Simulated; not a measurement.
Method: frozen-core CCSD(T)/cc-pVTZ // PBE0-D4/def2-TZVP run with an electronic-structure code. The restricted HF reference is unstable towards unrestricted orbitals.

Input:
```yaml
crystal:
  periodic: [false, false, false]
  atoms:
    - { symbol: C, position_ang: [-1.108719, 0.214187, 0.104379] }
    - { symbol: C, position_ang: [-0.173899, 1.232043, 0.024708] }
    - { symbol: N, position_ang: [1.126718, 0.992683, -0.097661] }
    - { symbol: C, position_ang: [1.480012, -0.285915, -0.139352] }
    - { symbol: N, position_ang: [0.678208, -1.341366, -0.072267] }
    - { symbol: C, position_ang: [-0.618001, -1.079061, 0.049852] }
    - { symbol: H, position_ang: [-2.167122, 0.418654, 0.204022] }
    - { symbol: H, position_ang: [-0.475204, 2.275749, 0.059922] }
    - { symbol: H, position_ang: [2.542501, -0.49117, -0.239344] }
    - { symbol: H, position_ang: [-1.284494, -1.935802, 0.105742] }
basis:
  gaussian: { orbitals: cc-pVTZ }
correlation:
  method: ccsd_t
```

Output:

```
Functional definition: HF
1383 factors; integrals over basis functions are off by at most 1.2e-3 eV
mean field evaluation 1: about -7146.9618 eV, gradient 3.5e1 eV
mean field evaluation 2: about -7147.3735 eV, gradient 3.5e1 eV
mean field evaluation 4: about -7150.5602 eV, gradient 4.5e0 eV
mean field evaluation 8: about -7150.6189 eV, gradient 3.1e-1 eV
mean field evaluation 16: about -7146.9635 eV, gradient 3.5e1 eV
mean field -7150.61948436 eV, -262.7804191862 hartree, gradient 1.7e-6 eV, S^2 0.000000; 0 other end points of the search recorded, 0 dependent functions left out; unrestricted orbitals would lower it
6 core orbitals not correlated
reference -7150.61948436 eV, -262.7804191862 hartree; 15, 15 occupied and 215, 215 virtual orbitals, 1383 factors
second order -27.55234016 eV of doubles, -0.00000000 eV of singles
cycle   1  -26.95597375 eV  change    6.0e-1 eV  update   1.3e-1
cycle   2  -27.74795023 eV  change   -7.9e-1 eV  update   4.1e-2
cycle   3  -27.91531247 eV  change   -1.7e-1 eV  update   2.0e-2
cycle   4  -27.89780843 eV  change    1.8e-2 eV  update   5.7e-3
cycle   5  -27.89865673 eV  change   -8.5e-4 eV  update   3.3e-3
cycle   6  -27.90045970 eV  change   -1.8e-3 eV  update   8.8e-4
cycle   7  -27.89994958 eV  change    5.1e-4 eV  update   4.1e-4
cycle   8  -27.89982859 eV  change    1.2e-4 eV  update   1.2e-4
cycle   9  -27.89986256 eV  change   -3.4e-5 eV  update   3.8e-5
cycle  10  -27.89985497 eV  change    7.6e-6 eV  update   1.1e-5
perturbative correction -1.50910788 eV, -0.0554586918 hartree
Total energy: -7180.02844722 eV, -263.8611786372 hartree
```

Cost: around 2.5 core-minutes (rough).
